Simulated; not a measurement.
Rn17+, 69 electrons, occupied as [Xe] 4f14 5d1. Calculated with a radial shooting solver on a logarithmic mesh with Libxc functionals: scalar-relativistic Kohn-Sham, PBE, spin-unpolarised, spherical densities, point nucleus.

Radial electron density D(r) = 4 pi r^2 rho(r):

r (bohr),D(r) (e/bohr)
0.001717,32.22
0.001967,38.10
0.002254,44.77
0.002562,51.76
0.002935,59.91
0.003362,68.69
0.003852,77.91
0.004413,87.29
0.005056,96.47
0.005793,105.0
0.006584,111.8
0.007543,117.5
0.008642,120.9
0.009901,121.8
0.01134,120.3
0.013,116.9
0.01489,112.6
0.01692,109.0
0.01939,107.6
0.02221,110.1
0.02545,117.6
0.02916,129.6
0.0334,144.0
0.03827,157.0
0.04349,164.4
0.04983,164.1
0.05709,155.5
0.06541,142.5
0.07494,131.7
0.08585,129.5
0.09836,137.4
0.1118,149.3
0.1281,156.7
0.1467,150.4
0.1681,130.4
0.1926,106.7
0.2207,92.46
0.2528,93.35
0.2873,102.2
0.3292,107.3
0.3771,99.18
0.4321,79.48
0.495,57.19
0.5672,40.20
0.6498,30.12
0.7385,24.06
0.8461,18.02
0.9694,11.63
1.111,6.106
1.272,2.529
1.458,0.8072
1.67,0.1929
1.898,0.03744
2.175,0.004669
2.491,0.0003958

D(r) has 4 maxima, at r = 0.00974, 0.0464, 0.130, 0.327 bohr, and minima at 0.0192, 0.0825, 0.233 bohr, inside which lie 1.87, 10.90, 30.15 electrons.

The calculation behind this took 0.21 s of wall time on one thread (processor not recorded).
